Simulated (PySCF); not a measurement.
Isomers of C3H9NOSi2. Level of theory: PySCF, PBE0-D3(BJ)/def2-SVP geometry optimisation, gas phase. Energies are electronic, without zero-point or thermal terms, for one conformer each. No frequencies were run at this level. Point groups hold within 0.08 Å.

Problem. Order them by energy at this level, lowest first, and give relative energies in kJ/mol.
A. `[O:1]=[CH:2][NH:3]/[C:4]([SiH3:5])=[CH:6]/[SiH3:7]` with O1–C2–N3–C4 0°, C2–N3–C4–Si5 -3°
B. `[NH2:1][C:2](=[O:3])[CH:4]1[SiH2:5][CH2:6][SiH2:7]1` with N1–C2–C4–Si5 -136°, C2–C4–Si5–C6 -92°, C4–Si5–C6–Si7 -16°, Si5–C6–Si7–C4 16°, C2–C4–Si7–C6 92°
C. `[O:1]=[CH:2][NH:3][SiH:4]1[CH2:5][SiH2:6][CH2:7]1` with O1–C2–N3–Si4 0°, C2–N3–Si4–C5 -166°, N3–Si4–C5–Si6 96°, Si4–C5–Si6–C7 16°, C5–Si6–C7–Si4 -17°, N3–Si4–C7–Si6 -91°

Solution. C (0.0), B (43.0), A (179.9).

As drawn, the lowest has a four-membered ring, which the highest lacks; the highest has a C=C bond outside aromatic rings, which the lowest lacks.

| SMILES | E (Eh) | E rel (kJ/mol) | dipole (D) | point group | A, B, C (MHz) |
| --- | --- | --- | --- | --- | --- |
| O=CN[SiH]1C[SiH2]C1 | -827.86288 | 0.0 | 3.11 | C1 | 3705, 1132, 1051 |
| NC(=O)C1[SiH2]C[SiH2]1 | -827.84649 | 43.0 | 2.98 | – | 2854, 1419, 1244 |
| O=CN/C([SiH3])=C/[SiH3] | -827.79435 | 179.9 | 3.65 | near Cs | 3648, 981.7, 788.5 |

Problem. How do the relative energies change in single points at PBE0/pcSseg-1 (no added dispersion term) on the same geometries?

Solution. 
```csv
SMILES,PBE0-D3(BJ)/def2-SVP (kJ/mol),PBE0/pcSseg-1 (kJ/mol),shift
O=CN[SiH]1C[SiH2]C1,0.0,0.0,0.0
NC(=O)C1[SiH2]C[SiH2]1,43.0,49.7,+6.7
O=CN/C([SiH3])=C/[SiH3],179.9,187.2,+7.3
```

Each column counts from its own lowest isomer. The order is unchanged; the largest shift is 7.3 kJ/mol.

Wall-clock times with 16 atoms in the input: PBE0/pcSseg-1 NMR shielding (3 runs), 15 to 47 s each; PBE0-D3(BJ)/def2-SVP geometry optimisation (3 runs), 88 s to 3.8 min each. They ran on one thread of various AMD EPYC and Arm Neoverse processors. This isn't a like-for-like benchmark. The hosts were shared, so the times are rough.
